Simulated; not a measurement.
All-electron atom: the rhenium ion Re+ in [Xe] 4f14 5d5 6s1.

Calculated with a radial shooting solver on a logarithmic mesh with Libxc functionals: non-relativistic Kohn-Sham, PBE, spin-unpolarised, spherical densities, point nucleus; relativity is left out, which matters for an element this heavy.

Energy parts (hartree):
part                       energy
total                 -15787.7880
kinetic                15783.7462
electron-nucleus      -37576.1417
Hartree                 6317.9299
exchange-correlation    -313.3223

Orbitals (lengths in bohr, moments of r in powers of bohr):
[
 {"orbital": "1s", "occ.": "2", "eigenvalue (hartree)": "-2409.718", "<r^2>": "0.0005450", "<r>": "0.02020", "<1/r>": "74.45", "<r^4>": "7.487e-07"},
 {"orbital": "2s", "occ.": "2", "eigenvalue (hartree)": "-397.5854", "<r^2>": "0.008521", "<r>": "0.08527", "<1/r>": "17.47", "<r^4>": "0.0001218"},
 {"orbital": "2p", "occ.": "6", "eigenvalue (hartree)": "-381.3492", "<r^2>": "0.006298", "<r>": "0.07211", "<1/r>": "17.51", "<r^4>": "0.00007659"},
 {"orbital": "3s", "occ.": "2", "eigenvalue (hartree)": "-91.47205", "<r^2>": "0.05329", "<r>": "0.2163", "<1/r>": "6.730", "<r^4>": "0.004229"},
 {"orbital": "3p", "occ.": "6", "eigenvalue (hartree)": "-83.92103", "<r^2>": "0.04924", "<r>": "0.2064", "<1/r>": "6.681", "<r^4>": "0.003768"},
 {"orbital": "3d", "occ.": "10", "eigenvalue (hartree)": "-69.84341", "<r^2>": "0.03822", "<r>": "0.1809", "<1/r>": "6.606", "<r^4>": "0.002551"},
 {"orbital": "4s", "occ.": "2", "eigenvalue (hartree)": "-18.76316", "<r^2>": "0.2609", "<r>": "0.4811", "<1/r>": "2.910", "<r^4>": "0.09839"},
 {"orbital": "4p", "occ.": "6", "eigenvalue (hartree)": "-15.58693", "<r^2>": "0.2700", "<r>": "0.4876", "<1/r>": "2.818", "<r^4>": "0.1082"},
 {"orbital": "4d", "occ.": "10", "eigenvalue (hartree)": "-9.78898", "<r^2>": "0.2918", "<r>": "0.5023", "<1/r>": "2.623", "<r^4>": "0.1364"},
 {"orbital": "4f", "occ.": "14", "eigenvalue (hartree)": "-2.18128", "<r^2>": "0.3921", "<r>": "0.5637", "<1/r>": "2.212", "<r^4>": "0.3406"},
 {"orbital": "5s", "occ.": "2", "eigenvalue (hartree)": "-2.82961", "<r^2>": "1.453", "<r>": "1.137", "<1/r>": "1.158", "<r^4>": "3.104"},
 {"orbital": "5p", "occ.": "6", "eigenvalue (hartree)": "-1.89349", "<r^2>": "1.780", "<r>": "1.254", "<1/r>": "1.042", "<r^4>": "4.861"},
 {"orbital": "5d", "occ.": "5", "eigenvalue (hartree)": "-0.51489", "<r^2>": "3.844", "<r>": "1.800", "<1/r>": "0.7258", "<r^4>": "27.84"},
 {"orbital": "6s", "occ.": "1", "eigenvalue (hartree)": "-0.40444", "<r^2>": "11.28", "<r>": "3.162", "<1/r>": "0.3967", "<r^4>": "194.0"}
]

The highest occupied level is 6s at -11.005 eV. The density falls to 0.001 e/bohr^3 at r = 4.32 bohr.

Timing: the calculation behind this needed 0.13 s of wall time on one thread (processor not recorded).
